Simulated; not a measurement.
Program: an electronic-structure code. Geometries: PBE0-D4/def2-TZVP. ΔE: electronic, gas phase. CCSD(T)/CBS adds triple-zeta CCSD(T) − MP2 to the extrapolated MP2 energy (def2 sets, frozen cores). This one scheme is used for every species. Functionals use def2-TZVPP. B3LYP here is the variant with VWN-RPA as its local correlation; programs differ in this. HSE06 is defined as in plane-wave codes. For Se outer-core shells are correlated without core-valence functions, which leaves a few kJ/mol of doubt a bond. Scalar relativity is left out up to krypton. One conformer a species, not always the lowest.

`CB(C)[SeH]` + PH₃ → `P[SeH]` + `CBC`  (ligand exchange at the Se–B bond)

Q: Is it downhill or uphill in electronic energy at CCSD(T)/CBS, and by how much? (An estimate is asked.)

A: the program gave: Uphill: ΔE = +18.0 kcal/mol.

Q: What do these levels give: BLYP-D4, r2SCAN-D4, r2SCAN0-D4, HSE06-D4, BHLYP-D4, ωB97M-V, BLYP, r2SCAN, B3LYP, BHLYP, CCSD/def2-SVP, HF/def2-QZVPP? (Estimate.)

A: Computed: BLYP-D4 16.2, r2SCAN-D4 17.5, r2SCAN0-D4 17.3, HSE06-D4 17.0, BHLYP-D4 16.1, ωB97M-V 16.7, BLYP 14.7, r2SCAN 17.3, B3LYP 15.1, BHLYP 15.3, CCSD/def2-SVP 21.3, HF/def2-QZVPP 14.1 kcal/mol.

Q: What do rigid-rotor, harmonic-oscillator terms from PBE0-D4/def2-TZVP frequencies (298.15 K, 1 bar) make of the CCSD(T)/CBS value? (Estimate.)

A: Computed: ΔZPE = +0.2 kcal/mol, ΔH = +18.1 kcal/mol, ΔS = 14 J/(mol·K), ΔG = +17.1 kcal/mol.

Largest T1 diagnostic among the species: 0.013.

The D4 term adds +1.1 kcal/mol with B3LYP and +0.7 kcal/mol with PBE0; it sums over pairs of atoms, weighted by their polarisabilities, and B3LYP, whose exchange is more repulsive, gets the larger term. In def2-TZVPP, CCSD(T) changes the Hartree–Fock value by +4.8 kcal/mol (the triples alone add +0.6 kcal/mol) and MP2 changes it by +5.1 kcal/mol.

Wall-clock times of runs on species here (4 to 11 atoms): BLYP-D4/def2-TZVPP single point (4 runs), 0.6 to 2.1 s each; BHLYP-D4/def2-TZVPP single point (4 runs), 0.65 to 3.6 s each; r2SCAN-D4/def2-TZVPP single point (4 runs), 1.6 to 4.1 s each; wB97M-V/def2-TZVPP single point (4 runs), 2.8 to 11 s each; MP2/def2-QZVPP single point (3 runs), 8.5 to 23 s each; PBE0-D4/def2-TZVP vibrational analysis (4 runs), 8.5 s to 1.9 min each. They ran on 2 to 4 threads of Arm Neoverse V2 or Intel Xeon Platinum 8259CL (where recorded). Some hosts were shared, and the program was a development build.
